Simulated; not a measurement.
The numbers below are computed, except where a source is named.
Species: Md3+. Configuration: [Rn] 5f11.5 7p0.5 (fractional occupations, a model configuration).

Level of theory: scalar-relativistic Kohn-Sham, r2SCAN, spin-polarised, spherical densities, finite nucleus; open shells are filled with parallel spins first (spin-orbit coupling, left out, can overturn this in heavy ions); meta-GGA in the generalised Kohn-Sham scheme; Fermi nuclear charge, rms radius 5.89 fm (estimated from 0.836 A^(1/3) + 0.57 fm) (a radial shooting solver on a logarithmic mesh with Libxc functionals).

Energy parts (hartree):
| part | energy |
|---|---|
| total | -35610.6499 |
| kinetic | 43758.2106 |
| electron-nucleus | -91763.4481 |
| Hartree | 12954.3508 |
| exchange-correlation | -559.7633 |

Orbitals (lengths in bohr, moments of r in powers of bohr):
| orbital | occ. | eigenvalue (hartree) | <r> |
|---|---|---|---|
| 1s up | 1 | -5380.112 | 0.01181 |
| 1s down | 1 | -5380.112 | 0.01181 |
| 2s up | 1 | -1046.444 | 0.04949 |
| 2s down | 1 | -1046.444 | 0.04949 |
| 2p up | 3 | -837.2837 | 0.04751 |
| 2p down | 3 | -837.2833 | 0.04751 |
| 3s up | 1 | -273.4203 | 0.1280 |
| 3s down | 1 | -273.3992 | 0.1280 |
| 3p up | 3 | -216.4147 | 0.1345 |
| 3p down | 3 | -216.3920 | 0.1345 |
| 3d up | 5 | -173.8239 | 0.1232 |
| 3d down | 5 | -173.8064 | 0.1231 |
| 4s up | 1 | -74.54646 | 0.2746 |
| 4s down | 1 | -74.53691 | 0.2747 |
| 4p up | 3 | -55.95144 | 0.2999 |
| 4p down | 3 | -55.94593 | 0.2999 |
| 4d up | 5 | -39.63887 | 0.3100 |
| 4d down | 5 | -39.63147 | 0.3100 |
| 4f up | 7 | -23.27909 | 0.2996 |
| 4f down | 7 | -23.26200 | 0.2995 |
| 5s up | 1 | -18.24742 | 0.5581 |
| 5s down | 1 | -18.19255 | 0.5574 |
| 5p up | 3 | -12.30941 | 0.6329 |
| 5p down | 3 | -12.23468 | 0.6320 |
| 5d up | 5 | -6.68100 | 0.7279 |
| 5d down | 5 | -6.59459 | 0.7274 |
| 5f up | 7 | -1.51716 | 1.009 |
| 5f down | 4.5 | -1.43711 | 1.019 |
| 6s up | 1 | -3.59414 | 1.209 |
| 6s down | 1 | -3.53287 | 1.217 |
| 6p up | 3 | -2.14999 | 1.498 |
| 6p down | 3 | -2.11278 | 1.509 |
| 7p up | 0.5 | -0.68628 | 3.675 |

The highest occupied level is 7p up at -18.675 eV. The spin density at the nucleus is -2.35 e/bohr^3 (1s -0.28, 2s -1.25, 3s -25.05, 4s 32.57, 5s -84.18, 6s 75.85). The electron density at the nucleus is 1.495e+07 e/bohr^3 (large components only). Spin moment in Bohr magnetons: 3.

The run behind this took 0.35 s of wall time on one thread (processor not recorded).
